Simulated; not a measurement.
He, 2 electrons, occupied as [He].

Calculated with a radial shooting solver on a logarithmic mesh with Libxc functionals: non-relativistic Kohn-Sham, exchange-only B88, spin-polarised, spherical densities, point nucleus.

Energy parts (eV):
part                energy
total              -77.917
kinetic             77.917
electron-nucleus  -183.270
Hartree             55.085
exchange           -27.648

Orbitals (lengths in bohr, moments of r in powers of bohr; <r^-3> diverges for s and p1/2; r(90%) holds 90 % of the orbital's charge):
orbital  occ.  eigenvalue (eV)     <r>  <r^-3>  r(90%)
1s          2         -15.0782  0.9482       -    1.75

The highest occupied level is 1s at -15.078 eV. The electron density at the nucleus is 3.734 e/bohr^3. Virial ratio -V/T = 2.00000. The density falls to 0.001 e/bohr^3 at r = 2.56 bohr. Summed over all electrons, <r^2> = 2.529 bohr^2, which gives a Langevin (diamagnetic) susceptibility term of -2 x 10^-6 cm^3/mol.

The run behind this took 0.11 s on one thread (processor not recorded).
